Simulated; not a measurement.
Og53+, configuration [Kr] 4d10 4f14 5s2 5p3 (not the ground configuration).

Calculated with a radial shooting solver on a logarithmic mesh with Libxc functionals: Dirac Kohn-Sham, PBE, spin-unpolarised, spherical densities, finite nucleus; open shells fill j = l - 1/2 first; Fermi nuclear charge, rms radius 6.14 fm (estimated from 0.836 A^(1/3) + 0.57 fm).

Energy parts (hartree):
total: -53163.3141
kinetic: 82091.5681
electron-nucleus: -147300.1692
Hartree: 12736.6446
exchange-correlation: -691.3575

Orbitals (lengths in bohr, moments of r in powers of bohr; r(max) is where P^2 peaks; r(90%) holds 90 % of the orbital's charge):
orbital  occ.  eigenvalue (hartree)  r(90%)    r(max)      <r^4>       <r>  small-component weight
1s1/2       2             -8223.885  0.0171  0.004508  4.395e-08  0.008827                2.36e-01
2s1/2       2             -1781.855  0.0590   0.03105  5.029e-06   0.03611                5.92e-02
2p1/2       2             -1749.643  0.0489   0.01921  2.482e-06   0.02737                6.05e-02
2p3/2       4             -1206.304  0.0685   0.03245  9.195e-06   0.04193                4.35e-02
3s1/2       2             -541.2531   0.144   0.09036  0.0001831   0.09657                2.10e-02
3p1/2       2             -523.3918   0.136   0.08132  0.0001433   0.08845                2.12e-02
3p3/2       4             -390.0461   0.172    0.1066  0.0003643    0.1142                1.62e-02
3d3/2       4             -360.0161   0.151   0.08012  0.0002153   0.09698                1.61e-02
3d5/2       6             -338.8623   0.160   0.08607  0.0002689    0.1037                1.51e-02
4s1/2       2             -211.9183   0.295    0.1996   0.003290    0.2056                8.47e-03
4p1/2       2             -202.6864   0.291    0.1931   0.003074    0.2000                8.45e-03
4p3/2       4             -162.8826   0.351    0.2377   0.006590    0.2444                6.56e-03
4d3/2       4             -148.0977   0.345    0.2232   0.005955    0.2341                6.33e-03
4d5/2       6             -141.9500   0.359    0.2340   0.007040    0.2450                5.97e-03
4f5/2       6             -122.9166   0.334    0.1882   0.005152    0.2221                5.62e-03
4f7/2       8             -121.0182   0.341    0.1927   0.005555    0.2271                5.47e-03
5s1/2       2             -107.2885   0.533    0.3833    0.03608    0.3819                3.81e-03
5p1/2       2             -102.8133   0.537    0.3823    0.03674    0.3818                3.75e-03
5p3/2       1             -88.33405   0.621    0.4508    0.06630    0.4444                3.12e-03

The highest occupied level is 5p3/2 at -2403.7 eV. The density falls to 0.001 e/bohr^3 at r = 0.97 bohr.

The calculation behind this took 0.17 s of wall time on one thread (processor not recorded).
